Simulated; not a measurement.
The krypton ion Kr11+, configuration [Ar] 3d5 4s2 (not the ground configuration). Method: Dirac Kohn-Sham, exchange-only PBE, spin-unpolarised, spherical densities, point nucleus; open shells are shared between the two j in proportion to 2j + 1; computed with a radial shooting solver on a logarithmic mesh with Libxc functionals.

Radial electron density D(r) = 4 pi r^2 rho(r):

```
   r/bohr * D(r) (the largest magnitude, 53.6, reaches the edge; | marks zero)
 0.003791 |    *
 0.004897 |       *
 0.006275 |           *
 0.008042 |                *
  0.01031 |                      *
  0.01331 |                              *
  0.01706 |                                     *
  0.02186 |                                           *
  0.02824 |                                             *
  0.03618 |                                            *
  0.04637 |                                        *
   0.0599 |                                     *
  0.07676 |                                         *
  0.09836 |                                                 *
    0.126 |                                                      *
   0.1628 |                                                *
   0.2086 |                                  *
   0.2674 |                          *
   0.3454 |                             *
   0.4426 |                               *
   0.5672 |                      *
   0.7326 |          *
   0.9388 |    *
    1.203 |  *
    1.542 |*
    1.991 *
    2.552 *
     3.27 *
```

D(r) has 3 maxima, at r = 0.0292, 0.128, 0.415 bohr, and minima at 0.0599, 0.278 bohr, inside which lie 2.07, 10.88 electrons.

Time and hardware: the run behind this took 0.08 s of wall time on one thread (processor not recorded).
